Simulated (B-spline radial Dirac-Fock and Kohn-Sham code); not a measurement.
## Internal conversion coefficients of Th at 1020 keV

Z = 90 (thorium), transition energy 1020 keV. Method: a Dirac-Hartree-Slater potential of the neutral atom with a Latter tail (no hole, which puts coefficients of high multipoles low close above an edge), finite nucleus with surface currents. Computed with a radial atomic solver. Subshells that would emit electrons below 1 keV are left out.

```tsv
subshell	electron energy (keV)	E1	E5	M2	M3	M5
K	910.35	0.00276	0.0575	0.0583	0.102	0.285
L1	999.53	0.000392	0.0152	0.0106	0.0209	0.0757
L2	1000.31	4.24e-05	0.0207	0.00155	0.00409	0.0230
L3	1003.70	2.15e-05	0.00221	0.000142	0.000983	0.0159
M1	1014.82	9.08e-05	0.00392	0.00256	0.00515	0.0194
M2	1015.17	1.11e-05	0.00577	0.000419	0.00112	0.00643
M3	1015.95	5.90e-06	0.000646	4.06e-05	0.000288	0.00485
M4	1016.51	4.90e-08	4.64e-05	5.48e-07	4.65e-06	0.000113
M5	1016.67	7.98e-08	8.25e-06	1.32e-07	4.61e-07	3.22e-05
N1	1018.67	2.45e-05	0.00109	0.000696	0.00141	0.00538
N2	1018.83	3.00e-06	0.00158	0.000114	0.000303	0.00176
N3	1019.03	1.58e-06	0.000176	1.10e-05	7.86e-05	0.00133
N4	1019.29	1.49e-08	1.43e-05	1.68e-07	1.43e-06	3.49e-05
N5	1019.32	2.41e-08	2.53e-06	3.99e-08	1.40e-07	9.97e-06
N6	1019.66	2.16e-11	4.27e-09	4.94e-11	2.55e-10	2.51e-08
N7	1019.67	5.62e-11	2.08e-09	8.23e-11	1.58e-10	2.93e-09
total		0.00336	0.110	0.0747	0.137	0.441
```

Q: For a pure E1 transition, what fraction of decays emits a photon?

A: 1/(1 + α) = 0.997 with the total α = 0.00336; the total includes the outer subshells that are not listed.
